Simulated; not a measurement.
The structure below was handed to an optimiser as a first guess. CH8OSi2 (intended: SMILES OC[SiH2][SiH3]), H5 moved onto Si4.

```xyz
12

O     -2.8569     0.3523     0.2280
C     -1.4984     0.5625     0.4934
Si    -0.4514    -0.5465    -0.5911
Si     1.7058    -0.2130    -0.1218
H      0.5867     0.5018     0.5088
H     -1.2223     1.6266     0.3218
H     -1.2949     0.3128     1.5550
H     -0.7002    -0.2269    -2.0045
H     -0.7973    -1.9523    -0.3346
H      1.9502    -0.5295     1.2931
H      2.5320    -1.0824    -0.9723
H      2.0466     1.1946    -0.3759
```
Charge 0, spin multiplicity 1.

Task: What does the optimisation end at, by PBE0/def2-TZVP, restricted?

Result: After 98 energy evaluations the energy has fallen by 122.2 kcal/mol and it ends as a complex of H6Si2 + CH2O (closest contact C2···H5 3.2 Å), SMILES C=O.[SiH3][SiH3]. Against the start: No longer counted as bonds: C2–Si3 (1.87 → 4.03 Å), Si4–H5 (1.47 → 3.17 Å). Newly counted as bonds: Si3–H5 (1.84 → 1.49 Å). The end point (C1): very flat minimum (lowest mode 7 cm⁻¹; its symmetry is not resolved).

Final geometry:
```xyz
12

O     -3.6365     0.3617     0.1340
C     -3.1035     1.0554     0.9490
Si     0.3892    -0.4127    -0.4312
Si     2.7160    -0.6457    -0.5207
H      0.0264     0.6342     0.5652
H     -2.8264     2.1074     0.7352
H     -2.8562     0.6861     1.9646
H     -0.1474    -0.0053    -1.7563
H     -0.2487    -1.6913    -0.0207
H      3.2456    -1.0414     0.8121
H      3.0933    -1.6890    -1.5116
H      3.3481     0.6406    -0.9197
```

Another start of this set ends 20.5 kcal/mol lower at this level (the intended structure, SMILES OC[SiH2][SiH3]; C1). Distances between the pieces and their soft modes are only loosely converged. Bonds are judged by distance (1.2 times the sum of covalent radii, 1.32 for bridging hydrogen, 1.5 where pieces are held stiffly; atoms across a flat four-ring of two O, N, S or halogen bridges, and doubly bridged s-block atoms, are not joined).
